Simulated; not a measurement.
Sb3+, configuration [Ar] 3d10 4s2 4p5 4d10 5s2 5p1 (not the ground configuration).

Method: Dirac Kohn-Sham, PBE, spin-unpolarised, spherical densities, point nucleus; open shells are shared between the two j in proportion to 2j + 1; computed with a radial shooting solver on a logarithmic mesh with Libxc functionals.

Energy parts (hartree):
| part | energy |
|---|---|
| total | -6477.81859 |
| kinetic | 6836.04500 |
| electron-nucleus | -15662.55000 |
| Hartree | 2517.83741 |
| exchange-correlation | -169.15100 |

Orbitals (lengths in bohr, moments of r in powers of bohr):
orbital,occ.,eigenvalue (hartree),<1/r>
1s1/2,2,-1114.549,54.33
2s1/2,2,-170.8419,12.63
2p1/2,2,-159.9299,12.61
2p3/2,4,-150.6735,11.70
3s1/2,2,-34.70721,4.478
3p1/2,2,-30.24655,4.387
3p3/2,4,-28.53767,4.165
3d3/2,4,-20.66248,4.014
3d5/2,6,-20.30726,3.957
4s1/2,2,-6.88890,1.784
4p1/2,1.66667,-5.36915,1.673
4p3/2,3.33333,-5.04572,1.602
4d3/2,4,-2.62073,1.348
4d5/2,6,-2.57164,1.331
4f5/2,0,-0.44807,0.4534
4f7/2,0,-0.44742,0.4512
5s1/2,2,-1.54103,0.6687
5p1/2,0.333333,-1.17601,0.5833
5p3/2,0.666667,-1.13374,0.5636
6s1/2,0,-0.60448,0.3172

The highest occupied level is 5p3/2 at -30.851 eV. Summed over all electrons, <r^2> = 33.48 bohr^2, which gives a Langevin (diamagnetic) susceptibility term of -26.5 x 10^-6 cm^3/mol. The density falls to 0.001 e/bohr^3 at r = 3.65 bohr.

Time and hardware: the run behind this took 0.2 s (wall time) on one thread (processor not recorded).
